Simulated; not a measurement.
Reactions of `C#C[Se][SiH3]`.

Isolated molecules relaxed with PBE0-D4/def2-TZVP; ΔE leaves out vibrations. CBS: MP2 limit from def2 TZ/QZ plus the TZ coupled-cluster correction, frozen cores. This one scheme is used for every species, atoms too. DFT in def2-TZVPP. B3LYP here is the variant with VWN-RPA as its local correlation; programs differ in this. Open shells (•) are unrestricted, without spin–orbit coupling. Spin–orbit coupling would lower the free atoms: a little for C, Si; clearly for Se. Bonds to Se are less sure, by a few kJ/mol each and by 10 to 20 or more in all where they break to atoms, as the def2 sets lack core-valence functions. Scalar relativity is left out up to krypton. One conformer a species, not always the lowest.

```json
{"reaction": "`C#C[Se][SiH3]` + `C=NBC[SiH3]` → `[SiH3]C[Se][SiH3]` + `C#CBN=C`", "B3LYP-D4 (eV)": "-0.25", "B2PLYP (eV)": "-0.22", "PBE0-D4 (eV)": "-0.19", "CCSD(T)/CBS(def2) (eV)": "-0.26"}
{"reaction": "`C#C[Se][SiH3]` → 2 C• + 4 H• + Se• + Si•", "B3LYP-D4 (eV)": "29.01", "B2PLYP (eV)": "28.74", "PBE0-D4 (eV)": "29.06", "CCSD(T)/CBS(def2) (eV)": "29.11"}
{"reaction": "`C#C[Se][SiH3]` + `CC[SiH](Cl)Cl` → `[SiH3]C[SiH](Cl)Cl` + `C#C[Se]C`", "B3LYP-D4 (eV)": "0.46", "B2PLYP (eV)": "0.46", "PBE0-D4 (eV)": "0.49", "CCSD(T)/CBS(def2) (eV)": "0.47"}
{"reaction": "`C#C[Se][SiH3]` + H₂ → `[SiH3][SeH]` + `C#C`", "B3LYP-D4 (eV)": "-0.55", "B2PLYP (eV)": "-0.60", "PBE0-D4 (eV)": "-0.54", "CCSD(T)/CBS(def2) (eV)": "-0.60"}
{"reaction": "`C#C[Se][SiH3]` + `BCl` → `[SiH3][Se]BCl` + `C#C`", "B3LYP-D4 (eV)": "-1.11", "B2PLYP (eV)": "-1.12", "PBE0-D4 (eV)": "-1.16", "CCSD(T)/CBS(def2) (eV)": "-1.21"}
{"reaction": "`C#C[Se][SiH3]` + `BCC#C` → `C#C[SeH]` + `BC([SiH3])C#C`", "B3LYP-D4 (eV)": "0.50", "B2PLYP (eV)": "0.52", "PBE0-D4 (eV)": "0.50", "CCSD(T)/CBS(def2) (eV)": "0.51"}
{"reaction": "`C#C[Se][SiH3]` + `BC=C` → `B/C=C/[Se][SiH3]` + `C#C`", "B3LYP-D4 (eV)": "-0.13", "B2PLYP (eV)": "-0.11", "PBE0-D4 (eV)": "-0.13", "CCSD(T)/CBS(def2) (eV)": "-0.13"}
{"reaction": "`C#C[Se][SiH3]` + `C[SiH2][SiH2][AlH2]` → `[AlH2][Se][SiH3]` + `C#C[SiH2][SiH2]C`", "B3LYP-D4 (eV)": "-1.97", "B2PLYP (eV)": "-2.02", "PBE0-D4 (eV)": "-1.90", "CCSD(T)/CBS(def2) (eV)": "-2.06"}
{"reaction": "`C#C[Se][SiH3]` + `CNBF` → `C#C[Se]BF` + `CN[SiH3]`", "B3LYP-D4 (eV)": "0.97", "B2PLYP (eV)": "0.96", "PBE0-D4 (eV)": "1.00", "CCSD(T)/CBS(def2) (eV)": "0.95"}
{"reaction": "`C#C[Se][SiH3]` + CH₄ → `C#C[Se]C` + SiH₄", "B3LYP-D4 (eV)": "1.06", "B2PLYP (eV)": "1.05", "PBE0-D4 (eV)": "1.10", "CCSD(T)/CBS(def2) (eV)": "1.09"}
```

Largest T1 diagnostic: 0.016, for `C#CBN=C`.

Wall-clock times of runs on species here (2 to 13 atoms): PBE0-D4/def2-TZVPP single point (25 runs), 0.05 to 13 s each on 2 to 4 threads; B3LYP-D4/def2-TZVPP single point (25 runs), 0.1 to 28 s each on 2 to 4 threads; PBE0-D4/def2-TZVP relaxation (25 runs), 0.15 s to 1.9 min each on 2 to 4 threads; CCSD(T)/def2-TZVPP single point (25 runs), 0.1 s to 6.4 min each on 2 to 4 threads, plus one NVIDIA H100 GPU for 2 of the runs; PBE0-D4/def2-TZVP vibrational analysis (18 runs), 0.15 s to 4 min each on 2 to 4 threads. They ran on various AMD EPYC, Arm Neoverse and Intel Xeon processors (where recorded). Some hosts and some GPUs were shared with other jobs. The program was a development build.
